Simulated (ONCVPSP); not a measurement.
**Tb: ONCV pseudisation with PBE, scalar-relativistic reference atom.**

- Element: terbium
- Generator: ONCVPSP 4.0.1
- Type: optimised norm-conserving Vanderbilt (ONCV)
- Functional: PBE
- Relativity: scalar-relativistic
- Frozen core: [Kr] 4d10
- Valence charge: 19
- Reference configuration: 4f9 5s2 5p6 6s2
- Partial waves: 5s+6s: rc 1.80 bohr, ncon 3, nbas 7, qcut 8.5 1/bohr, 3 projectors, debl 2.9 Ha; 5p: rc 2.50 bohr, ncon 4, nbas 8, qcut 5.6 1/bohr, 2 projectors, debl 0.4 Ha; d scattering state at 0.06 Ha: rc 2.05 bohr, ncon 4, nbas 8, qcut 4.9 1/bohr, 2 projectors, debl 3.3 Ha; 4f: rc 0.95 bohr, ncon 4, nbas 8, qcut 17.7 1/bohr, local
- Local potential: the f channel
- Core correction: Teter function, fcfact 2.25, rcfact 1.6

**Question.** Does this generation succeed?

**Answer.** No. ONCVPSP 4.0.1 stopped with "sratom123: lschfb convergence ERROR n,l,iter= 4 3 4": the all-electron bound-state solver failed for one shell.

Timing: the ONCVPSP run behind this lasted 0.06 s of wall time on one thread (processor not recorded).
